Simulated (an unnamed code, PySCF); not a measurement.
Molecule: HBr$_{2}$, net charge -1, singlet state. It need not be the lowest isomer of its formula. SMILES: Br.[Br-]
Structure (B3LYP-D3(BJ)/def2-TZVP (unnamed code) minimum search):
```xyz
3

Br     0.0000     0.0000    -1.7252
H      0.0000     0.0000     0.0000
Br     0.0000     0.0000     1.7252
```
Charge -1, spin multiplicity 1.

Property: vertical ionisation energy (to the doublet state of charge +0; each state is the SCF solution reached for its spin), in eV. Cores are frozen in the correlated levels unless marked. UHF or UKS for open shells. Spin-orbit coupling is left out. Frozen are the shells of the preceding noble gas and the d and f shells that filled before the atom's block. Non-relativistic. Anions need diffuse functions: aug- sets have them; def2-D sets add few. 

```csv
level,program,vertical ionisation energy (eV)
SVWN5/def2-TZVPD,unnamed code,4.71
PBE/def2-TZVPD,unnamed code,4.50
r2SCAN/def2-TZVPD,unnamed code,4.73
B3LYP/def2-TZVPD,unnamed code,4.73
PBE0/def2-TZVPD,unnamed code,4.74
BHLYP/def2-TZVPD,unnamed code,4.66
CAM-B3LYP/def2-TZVPD,unnamed code,4.78
wB97M-V/def2-TZVPD,unnamed code,4.74
wB97X-V/def2-TZVPD,unnamed code,4.76
CCSD/aug-cc-pVDZ,unnamed code,4.60
CCSD/def2-SVPD,unnamed code,4.59
CCSD/aug-cc-pVTZ,unnamed code,4.63
CCSD/def2-TZVPPD,unnamed code,4.59
CCSD(T)/aug-cc-pVDZ,unnamed code,4.63
CCSD(T)/def2-SVPD,unnamed code,4.63
CCSD(T)/aug-cc-pVTZ,unnamed code,4.70
CCSD(T)/def2-TZVPPD,unnamed code,4.64
```

For comparison, minus the highest occupied orbital energy (PySCF): 2.74 eV at PW6B95/def2-TZVPD, 1.74 eV at BP86/def2-TZVPD, 3.75 eV at M06-2X/def2-TZVPD.
